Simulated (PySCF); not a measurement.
Compound: C₆H₉BFN.
Cartesian coordinates in Å at the PBE0-D3(BJ)/def2-SVP level; atoms count from 1:
```xyz
18
C6H9BFN angstrom
B     -2.693    0.328   -0.933
N     -1.710    0.590    0.370
C     -0.307    0.405    0.131
C      0.219   -0.843   -0.192
C      1.580   -0.975   -0.452
C      2.415    0.142   -0.409
C      1.896    1.396   -0.097
C      0.540    1.510    0.168
F      0.013    2.697    0.482
H     -2.279    1.074   -1.806
H     -3.811    0.612   -0.520
H     -2.566   -0.859   -1.203
H     -2.031   -0.026    1.118
H     -1.871    1.548    0.686
H     -0.453   -1.701   -0.254
H      1.988   -1.956   -0.703
H      3.481    0.038   -0.621
H      2.521    2.290   -0.055
```

Level of theory: TDDFT wB97X-D/def2-SVPD, vertical, gas phase, core orbitals frozen in the response (PySCF 2.14.0, density-fitted response routines).

Transition dipole moments from the ground state, in atomic units and in the frame of the coordinates above (overall signs are arbitrary), for the states with f of 0.002 or more among the lowest 6:

```json
{"state": "S1", "E (hartree)": "0.1985", "μx": "-0.331", "μy": "0.006", "μz": "0.039"}
{"state": "S2", "E (hartree)": "0.2253", "μx": "0.316", "μy": "-0.119", "μz": "-0.001"}
{"state": "S3", "E (hartree)": "0.2471", "μx": "-0.321", "μy": "-0.325", "μz": "-0.078"}
{"state": "S4", "E (hartree)": "0.2520", "μx": "0.682", "μy": "-0.687", "μz": "-0.192"}
{"state": "S5", "E (hartree)": "0.2585", "μx": "-1.806", "μy": "-0.704", "μz": "0.088"}
{"state": "S6", "E (hartree)": "0.2613", "μx": "-0.662", "μy": "1.032", "μz": "0.220"}
```

What oscillator strength does each state have?

f = (2/3) ΔE |μ|² with ΔE in hartree (27.2114 eV).

```csv
state,|μ|² (au),|μ| (D),f
S1,0.111,0.85,0.015
S2,0.114,0.86,0.017
S3,0.214,1.18,0.035
S4,0.973,2.51,0.163
S5,3.767,4.93,0.649
S6,1.552,3.17,0.270
```

What angle do the transition dipoles of S1 and S2 make?

|cos θ| = |μa·μb| / (|μa| |μb|) = 0.94, so θ ≈ 21° (taken between 0 and 90°, since the signs are arbitrary).

What peak molar absorption coefficient would the strongest computed level give as a lone Gaussian band 0.4 eV wide at half height?

ε(max) = 2.175×10⁸ f / FWHM, with the width in cm⁻¹. S5: 2.175×10⁸ × 0.6491 / 3226 ≈ 44000 L mol⁻¹ cm⁻¹.

One conformer stands for the species.

The TDDFT wB97X-D/def2-SVPD run behind this (18 atoms in its input) took 2.7 min on one thread (processor not recorded).
